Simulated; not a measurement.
Ideal-gas functions of FH₄InSi (`F[SiH2][InH2]`) at 500 K and 1 bar, from a frequency run at PBE0-D4/def2-TZVP.

Molar mass 165.93 g/mol, point group Cs (symmetry number 1), electronic degeneracy 1, moments of inertia 30.946, 304.73, 329.872 u Å². Harmonic wavenumbers (cm⁻¹, unscaled): 78, 134, 268, 345, 346, 521, 604, 742, 841, 871, 934, 1798, 1811, 2191, 2201.

Use S(trans) = R[1.5 ln M + 2.5 ln T − 1.1517]; rotational temperatures θ = 24.2544 K / I; S(rot) = R[ln(√π/σ · √(T³/θAθBθC)) + 1.5]; for each mode x = 1.438777 ν̃/T, S = R[x/(eˣ − 1) − ln(1 − e⁻ˣ)] and H = RT x/(eˣ − 1); 1 cm⁻¹ = 0.0119627 kJ/mol; R = 8.31446 J/(mol·K).

Q: By hand: the entropy, in J/(mol·K).

A: Translation 183.4. Rotation: θ = 0.7838, 0.0796, 0.0735 K, giving 117.1. Vibration, mode by mode: 20.75, 16.29, 10.68, 8.71, 8.69, 5.68, 4.69, 3.43, 2.74, 2.56, 2.22, 0.29, 0.28, 0.11, 0.11, in all 87.2. Electronic 0.0. Sum 387.7 J/(mol·K).

Q: By hand: H − E and G − E in kJ/mol, counted from the electronic energy.

A: Zero-point energy ½ × 13685 × 0.0119627 = 81.9; thermal vibration 22.3; translation, rotation and pV give 4 RT = 16.6. H − E = 120.8 kJ/mol, and G − E = 120.8 − 500 × 387.7/1000 = -73.0 kJ/mol.

Vibration gives 22 % of the entropy, 37.0 J/(mol·K) of it from the modes under 150 cm⁻¹: soft modes count most, and the harmonic formula is weakest for them.

Wall times of runs on this molecule (7 atoms): PBE0-D4/def2-TZVP relaxation, 43 s; PBE0-D4/def2-TZVP vibrational analysis, 71 s. They ran on 2 threads of Arm Neoverse V2. The hosts were shared, so the times are rough. The program was a development build.
